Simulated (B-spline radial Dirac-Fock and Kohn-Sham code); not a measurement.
## Form factor and incoherent scattering function of Ra¹¹⁺

System: radium as Ra¹¹⁺ in the configuration [Xe] 4f14 5d9.

Input file task.json (cfg lists n, l and occupation; rrms is the nuclear radius in fm):

```json
{"items": [{
  "Z": 88,
  "q": 11,
  "cfg": [[1, 0, 2], [2, 0, 2], [2, 1, 6], [3, 0, 2], [3, 1, 6], [3, 2, 10], [4, 0, 2], [4, 1, 6], [4, 2, 10], [4, 3, 14], [5, 0, 2], [5, 1, 6], [5, 2, 9]],
  "A": 226,
  "rrms": 5.7211,
  "do": ["scatter"],
  "s": [0.0, 0.05, 0.1, 0.15, 0.2, 0.25, 0.3, 0.35, 0.4, 0.45, 0.5, 0.6, 0.7, 0.8, 0.9, 1.0, 1.1, 1.2, 1.4, 1.6, 1.8, 2.0, 2.5, 3.0, 3.5, 4.0, 5.0, 6.0],
  "pz": [0, 0.1, 0.14, 0.21, 0.3, 0.43, 0.62, 0.89, 1.3, 1.9, 2.7, 3.8, 5.5, 8.0, 11.0, 17.0, 24.0, 34.0, 49.0, 71.0, 100.0],
  "hv_scatter": [1000, 2000, 8047.8, 17479.3, 20000, 50000, 100000, 500000]
}]}
```

Run with: `python xray_run.py task.json out`

Level of theory: Dirac-Fock orbitals of the configuration average with a finite nucleus; an atomic code on a B-spline grid. f₀ is the Fourier transform of the spherical electron density, S the Waller-Hartree incoherent function, and s = sin θ/λ.

```
s (Å⁻¹)      f₀       S
      0  77.000   0.000
   0.05  76.624   0.327
    0.1  75.519   1.264
   0.15  73.757   2.689
    0.2  71.445   4.442
   0.25  68.712   6.368
    0.3  65.699   8.349
   0.35  62.541  10.313
    0.4  59.358  12.231
   0.45  56.246  14.102
    0.5  53.274  15.934
    0.6  47.910  19.500
    0.7  43.374  22.902
    0.8  39.563  26.059
    0.9  36.300  28.904
      1  33.427  31.430
    1.1  30.834  33.672
    1.2  28.462  35.692
    1.4  24.322  39.282
    1.6  20.996  42.487
    1.8  18.463  45.419
      2  16.601  48.118
    2.5  13.700  53.871
      3  11.642  58.158
    3.5   9.726  61.256
      4   8.053  63.588
      5   5.869  66.963
      6   4.837  69.307
```

f₀ starts at the number of electrons, 77, and has fallen to half at s ≈ 0.83 Å⁻¹. The sum of ⟨r²⟩ over the electrons is 20.53 bohr².

Values without a named source are computed, but for edge energies of neutral atoms, which are taken from tables.
